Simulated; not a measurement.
Trial structure: [W(O)2(OH)]+, multiplicity 1.

```xyz
5

W      0.4844    -0.0584     0.5607
O      1.7857    -0.7683    -0.3322
O     -0.3115    -1.1669     1.5909
O     -0.6692     0.7986    -0.5675
H     -1.2894     1.1949    -1.2519
```
Charge +1, spin multiplicity 1.

Describe the outcome of relaxing it with PBE0/def2-TZVP with def2 ECPs, unrestricted.

After 9 energy evaluations the energy has fallen by 10.0 kcal/mol and the intended bonds are there, in a shape that is pyramidal, angles summing to 318°. The end point (Cs): minimum.

Final distances W1–O2 1.675 Å, W1–O3 1.675 Å, W1–O4 1.810 Å; angles at W1 104, 107, 107°.

No other multiplicity that converged ends lower. At the end point <S²> = 0.00. Spin–orbit coupling is left out, which matters for heavy atoms. Bonds are judged by distance (1.2 times the sum of covalent radii, 1.32 for bridging hydrogen, 1.5 where pieces are held stiffly; atoms across a flat four-ring of two O, N, S or halogen bridges, and doubly bridged s-block atoms, are not joined).
